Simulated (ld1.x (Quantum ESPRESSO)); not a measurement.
# Building the PAW potential for Rh (BP86, scalar-relativistic).

| Property | Result |
| --- | --- |
| Element | rhodium |
| Generator | ld1.x (Quantum ESPRESSO) 7.5 |
| Type | PAW |
| Functional | BP86 |
| Relativity | scalar-relativistic |
| Frozen core | [Kr] |
| Valence charge | 9 |
| Reference configuration | 4d7 5s0 5p0 (charge +2) |
| Partial waves | 5s (bound, empty): rcut 1.70, rcutus 2.00 bohr; 5s channel at -0.25 Ry: rcut 1.70, rcutus 2.00 bohr; 5p (bound, empty): rcut 1.95, rcutus 2.65 bohr; 5p channel at 3.7 Ry: rcut 1.95, rcutus 2.65 bohr; 4d (bound): rcut 1.35, rcutus 1.75 bohr; 4d channel at -0.95 Ry: rcut 1.35, rcutus 1.75 bohr |
| Local potential | all-electron potential smoothed inside 1.30 bohr (lloc = -1) |
| Core correction | a·sin(br)/r model core, default radius (ld1.x builds one for every PAW set, though the input has nlcc=.false.) |
| Augmentation charge | PSQ, inside the norm-conserving radii |

(1) Is a potential produced?

Results:

(1) No. ld1.x (Quantum ESPRESSO) 7.5 stopped with "new_paw_hamiltonian: negative rho": the spherical valence density built from the smooth waves and the augmentation charge turned negative at some radius.

Time and hardware: the run behind this lasted 0.15 s of wall time on one thread (processor not recorded).
